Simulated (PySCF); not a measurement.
Species: C2H10BNO.
Numbering: `[CH3:1][CH2:2][O:3][BH2-:4][NH3+:5]` (hydrogens: H6, H7, H8 on C1; H9, H10 on C2; H11, H12 on B4; H13, H14, H15 on N5)

The calculation used PySCF, PBE0-D3(BJ)/def2-SVP geometry optimisation, gas phase.

Give the optimised bond lengths and angles.

```
                  bond  length (Å)   order
                 C1–C2       1.513  single
                 C2–O3       1.391  single
                 O3–B4       1.423  single
                 B4–N5       1.686  single
   C1–H6, C1–H7, C1–H8       1.101  single
         C2–H9, C2–H10       1.112  single
        B4–H11, B4–H12       1.231  single
N5–H13, N5–H14, N5–H15       1.021  single
```

Bonds in one row agree within 0.01 Å and their mean is given. Orders are formal, as drawn. A selection of angles:
```
     angle  degrees
  C2–C1–H6    111.3
  C2–C1–H7    110.1
  H6–C1–H7    108.6
  H7–C1–H8    107.7
  C1–C2–O3    109.9
  C1–C2–H9    110.2
  O3–C2–H9    110.7
 H9–C2–H10    105.6
  C2–O3–B4    119.3
  O3–B4–N5    105.9
 O3–B4–H11    112.6
 O3–B4–H12    116.1
 N5–B4–H11    102.2
 N5–B4–H12    103.4
H11–B4–H12    114.7
 B4–N5–H13    111.2
 B4–N5–H14    108.5
H13–N5–H14    108.7
H13–N5–H15    108.4
```

Torsions: C1–C2–O3–B4 -168° (antiperiplanar); C2–O3–B4–N5 -86° (synclinal). The mirror-image conformer, all signs reversed, is as good.

Of the pairs four or more bonds apart, H9···H12 is among the closest relative to their van der Waals radii: 2.41 Å, 100 % of the sum of Bondi's values. N5 (nitrogen bonded to B and 3 H) is tetrahedral (angles from 107.9° to 112.0°). B4 (four-coordinate boron) is distorted tetrahedral (angles from 102.2° to 116.1°).

Point group: C1 (no symmetry element, even within 0.4 Å). No frequency check. The numbers are those of one conformer.

Hardware: Arm Neoverse V1, one thread, shared host with 32 logical CPUs at a one-minute load of 18. Cost: 39 s wall, 0.52 GiB resident at most. That covers the optimisation of the geometry.
